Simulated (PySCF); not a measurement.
C₃H₁₁FSi₂.
Numbering: `[F:1][CH2:2][C@@H:3]([SiH3:4])[CH2:5][SiH3:6]` (hydrogens: H7, H8 on C2; H9 on C3; H10, H11, H12 on Si4; H13, H14 on C5; H15, H16, H17 on Si6)

The same species was optimised twice, with GFN2-xTB and with PBE0-D3(BJ)/def2-SVP (PySCF), and the same property calculations (PySCF, gas phase) were run on both structures.

```tsv
coordinate	GFN2-xTB	PBE0-D3(BJ)/def2-SVP	change
C5–Si6 (Å)	1.911	1.902	-0.009
C3–Si4 (Å)	1.910	1.901	-0.009
C3–C5 (Å)	1.531	1.536	+0.005
C2–C3 (Å)	1.515	1.511	-0.004
F1–C2 (Å)	1.381	1.381	0.000
C3–C5–Si6 (°)	115.3	117.7	+2.4
C2–C3–C5 (°)	111.6	113.4	+1.8
C2–C3–Si4 (°)	110.3	111.4	+1.1
F1–C2–C3 (°)	111.0	110.4	-0.6
Si4–C3–C5 (°)	110.9	110.4	-0.5
F1–C2–C3–Si4 (°)	167	172	+5
C2–C3–C5–Si6 (°)	59	58	-1
```

Rotational constants: A = 3204, B = 1309, C = 982.6 MHz (GFN2-xTB) against A = 3148, B = 1304, C = 973.1 MHz (PBE0-D3(BJ)/def2-SVP). Point groups within 0.08 Å: C1 and C1.

On the GFN2-xTB structure: lowest singlet, TDDFT (eV) 6.93 [B3LYP/def2-SVPD]; lowest triplet, Tamm–Dancoff (eV) 6.68 [B3LYP/def2-SVPD]; isotropic polarisability (au) 93.4 [B3LYP/def2-SVPD]; HOMO (eV) -7.84 [B3LYP/def2-SVPD]; LUMO (eV) -0.04 [B3LYP/def2-SVPD]; dipole (D) 1.82 [B3LYP/def2-SVPD]; HOMO (eV) -8.07 [PBE0/pcSseg-1]; LUMO (eV) 0.49 [PBE0/pcSseg-1]; dipole (D) 1.83 [PBE0/pcSseg-1]; GIAO shielding of F1 (ppm) 398.2 [PBE0/pcSseg-1]; GIAO shielding of C2 (ppm) 96.6 [PBE0/pcSseg-1]; GIAO shielding of C3 (ppm) 160.3 [PBE0/pcSseg-1]; GIAO shielding of Si4 (ppm) 415.6 [PBE0/pcSseg-1]; GIAO shielding of C5 (ppm) 174.5 [PBE0/pcSseg-1]; GIAO shielding of Si6 (ppm) 415.6 [PBE0/pcSseg-1].

Question: What do these properties become on the PBE0-D3(BJ)/def2-SVP structure?

Answer: 
```json
{"property": "lowest singlet, TDDFT (eV)", "level": "B3LYP/def2-SVPD", "on GFN2-xTB": "6.93", "on PBE0-D3(BJ)/def2-SVP": "6.98", "change": "+0.05"}
{"property": "lowest triplet, Tamm–Dancoff (eV)", "level": "B3LYP/def2-SVPD", "on GFN2-xTB": "6.68", "on PBE0-D3(BJ)/def2-SVP": "6.75", "change": "+0.07"}
{"property": "isotropic polarisability (au)", "level": "B3LYP/def2-SVPD", "on GFN2-xTB": "93.4", "on PBE0-D3(BJ)/def2-SVP": "95.7", "change": "+2.3"}
{"property": "HOMO (eV)", "level": "B3LYP/def2-SVPD", "on GFN2-xTB": "-7.84", "on PBE0-D3(BJ)/def2-SVP": "-7.94", "change": "-0.10"}
{"property": "LUMO (eV)", "level": "B3LYP/def2-SVPD", "on GFN2-xTB": "-0.04", "on PBE0-D3(BJ)/def2-SVP": "-0.09", "change": "-0.05"}
{"property": "dipole (D)", "level": "B3LYP/def2-SVPD", "on GFN2-xTB": "1.82", "on PBE0-D3(BJ)/def2-SVP": "1.87", "change": "+0.05"}
{"property": "energy, GFN2-xTB geometry as zero (kcal/mol)", "level": "B3LYP/def2-SVPD", "on GFN2-xTB": "0.0", "on PBE0-D3(BJ)/def2-SVP": "-2.1", "change": "-2.1"}
{"property": "HOMO (eV)", "level": "PBE0/pcSseg-1", "on GFN2-xTB": "-8.07", "on PBE0-D3(BJ)/def2-SVP": "-8.17", "change": "-0.10"}
{"property": "LUMO (eV)", "level": "PBE0/pcSseg-1", "on GFN2-xTB": "0.49", "on PBE0-D3(BJ)/def2-SVP": "0.46", "change": "-0.03"}
{"property": "dipole (D)", "level": "PBE0/pcSseg-1", "on GFN2-xTB": "1.83", "on PBE0-D3(BJ)/def2-SVP": "1.87", "change": "+0.04"}
{"property": "energy, GFN2-xTB geometry as zero (kcal/mol)", "level": "PBE0/pcSseg-1", "on GFN2-xTB": "0.0", "on PBE0-D3(BJ)/def2-SVP": "-1.9", "change": "-1.9"}
{"property": "GIAO shielding of F1 (ppm)", "level": "PBE0/pcSseg-1", "on GFN2-xTB": "398.2", "on PBE0-D3(BJ)/def2-SVP": "398.6", "change": "+0.4"}
{"property": "GIAO shielding of C2 (ppm)", "level": "PBE0/pcSseg-1", "on GFN2-xTB": "96.6", "on PBE0-D3(BJ)/def2-SVP": "97.2", "change": "+0.6"}
{"property": "GIAO shielding of C3 (ppm)", "level": "PBE0/pcSseg-1", "on GFN2-xTB": "160.3", "on PBE0-D3(BJ)/def2-SVP": "160.7", "change": "+0.4"}
{"property": "GIAO shielding of Si4 (ppm)", "level": "PBE0/pcSseg-1", "on GFN2-xTB": "415.6", "on PBE0-D3(BJ)/def2-SVP": "411.9", "change": "-3.7"}
{"property": "GIAO shielding of C5 (ppm)", "level": "PBE0/pcSseg-1", "on GFN2-xTB": "174.5", "on PBE0-D3(BJ)/def2-SVP": "174.3", "change": "-0.2"}
{"property": "GIAO shielding of Si6 (ppm)", "level": "PBE0/pcSseg-1", "on GFN2-xTB": "415.6", "on PBE0-D3(BJ)/def2-SVP": "411.8", "change": "-3.8"}
```

The heavy atoms differ by 0.041 Å rms after alignment. Among bonds between heavy atoms C3–Si4 and C5–Si6 change most and about equally (-0.009 Å). Changes are differences of the printed values. Neither structure is proved a minimum here.

Shape of the structure used: `[F:1][CH2:2][C@@H:3]([SiH3:4])[CH2:5][SiH3:6]`: F1–C2–C3–Si4 172°, C2–C3–C5–Si6 58°.

Wall-clock times with 17 atoms in the input: PBE0/pcSseg-1 NMR shielding (2 runs), 21 to 29 s each; PBE0-D3(BJ)/def2-SVP geometry optimisation, 56 s; TDDFT B3LYP/def2-SVPD (2 runs), 32 s to 4 min each. They ran on one thread of Arm Neoverse V1 or Arm Neoverse V2 (where recorded). This isn't a like-for-like benchmark. Some hosts were shared with other jobs, which can slow a run.
